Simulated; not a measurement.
Task: All-electron atom: Db in [Rn] 5f14 6d3 7s2. All-electron calculation, scalar-relativistic Kohn-Sham, r2SCAN, spin-polarised, spherical densities, finite nucleus; open shells are filled with parallel spins first (spin-orbit coupling, left out, can overturn this in heavy ions); meta-GGA in the generalised Kohn-Sham scheme; Fermi nuclear charge, rms radius 5.96 fm (estimated from 0.836 A^(1/3) + 0.57 fm). Program: a radial shooting solver on a logarithmic mesh with Libxc functionals. Some entries of the table are withheld. Estimate them.

orbital  occ.  eigenvalue (eV)  <r^2> (bohr^2)
1s down     1        -161794.9       0.0001756
1s up       1        -161794.9       0.0001756
2s up       1        -31973.34        0.002574
2s down     1        -31973.27        0.002574
2p up       3        -25055.48        0.002515
2p down     3        -25055.41        0.002515
3s down     1        -8421.828         0.01659
3s up       1        -8421.824         0.01659
3p down     3        -6551.198         0.01900
3p up       3        -6551.196         0.01900
3d up       5        -5251.037         0.01608
3d down     5        -5251.006         0.01608
4s up       1        -2318.554         0.07460
4s down     1        -2318.516         0.07460
4p up       3        -1709.944         0.09102
4p down     3        -1709.918         0.09102
4d up       5        -1212.025         0.09830
4d down     5        -1211.986         0.09830
4f up       7        -725.8930         0.09110
4f down     7        -725.8558         0.09109
5s up       1        -556.5231          0.2990
5s down     1        -556.3982          0.2991
5p up       3        -359.7390          0.3910
5p down     3        -359.6502          0.3911
5d up       5        -184.4784          0.5171
5d down     5        -184.4194          0.5169
6s up       1         -85.3437           1.397
6s down     1         -84.8154           1.378
6p up       3         -38.3464           2.289
6p down     3         -36.9067           2.224
5f up       7         -23.8256             (1)
5f down     7         -23.5350             (2)
7s up       1          -7.1777           10.56
7s down     1          -5.5058           12.37
6d up       3          -3.6193           7.375
6d down     0          -1.5110           8.641

Result: 
(1) 5f up <r^2> (bohr^2): 0.9747
(2) 5f down <r^2> (bohr^2): 0.9536

The calculation behind this took 0.4 s of wall time on one thread (processor not recorded).
